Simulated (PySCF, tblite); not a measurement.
Isomers of C4H11SSi (doublet state), one GFN2-xTB conformer each. Single-point energies are computed at B3LYP/pcH-1 (PySCF, gas phase, no added dispersion term), electronic only. GFN2-xTB treats the open shell by occupation alone, and not every SCF solution was tested for stability.

Question: Rank them by B3LYP/pcH-1 energy, lowest first (kcal/mol).
A. `[CH3:1][SiH2:2][CH2:3][CH:4][CH2:5][SH:6]` (doublet state) with C1–Si2–C3–C4 164°, Si2–C3–C4–C5 81°, C3–C4–C5–S6 -85°, C4–C5–S6–H -61°
B. `[CH2:1][SiH2:2][CH2:3][CH2:4][CH2:5][SH:6]` (doublet state) with H–C1–Si2–C3 97° and -83°, C1–Si2–C3–C4 64°, Si2–C3–C4–C5 179°, C3–C4–C5–S6 178°, C4–C5–S6–H 62°
C. `[CH3:1][SiH:2][CH2:3][CH2:4][CH2:5][SH:6]` (doublet state) with C1–Si2–C3–C4 65°, Si2–C3–C4–C5 179°, C3–C4–C5–S6 179°, C4–C5–S6–H 62°
D. `[CH3:1][SiH2:2][CH2:3][CH2:4][CH:5][SH:6]` (doublet state) with C1–Si2–C3–C4 -175°, Si2–C3–C4–C5 180°, C3–C4–C5–S6 79°, C4–C5–S6–H 29°

Answer: C (0.0), D (3.8), A (5.6), B (11.0).

Neighbours under 5.0 kcal/mol apart (C[SiH]CCCS and C[SiH2]CC[CH]S; C[SiH2]CC[CH]S and C[SiH2]C[CH]CS) can change places with a better method, another conformer or zero-point energy. GFN2-xTB itself gives, in the same order: 0.0, 2.4, 2.2, 14.5. Both levels put the same isomer lowest; measured from each level's own lowest isomer, the values differ by up to 3.5 kcal/mol ([CH2][SiH2]CCCS: 14.5 against 11.0).

What happens when harmonic zero-point energies from GFN2-xTB frequencies are added?

| SMILES | ZPE (kcal/mol) | electronic (kcal/mol) | with ZPE (kcal/mol) |
| --- | --- | --- | --- |
| C[SiH]CCCS | 85.3 | 0.0 | 0.0 |
| C[SiH2]CC[CH]S | 82.4 | 3.8 | 0.9 |
| C[SiH2]C[CH]CS | 81.8 | 5.6 | 2.1 |
| [CH2][SiH2]CCCS | 81.6 | 11.0 | 7.3 |

The zero-point energies span 3.7 kcal/mol. The order is unchanged.

As an exercise, what shares would exp(−E/RT) give at 2000 K from these electronic energies alone (no entropy, no degeneracies)?

RT = 3.974 kcal/mol: C[SiH]CCCS 59.2 %, C[SiH2]CC[CH]S 22.6 %, C[SiH2]C[CH]CS 14.5 %, [CH2][SiH2]CCCS 3.7 %.

Wall times with 17 atoms in the input: PySCF (4 runs), 83 s to 1.7 min each. They ran on one thread of Arm Neoverse V1 or Arm Neoverse V2. The hosts were shared with other jobs.
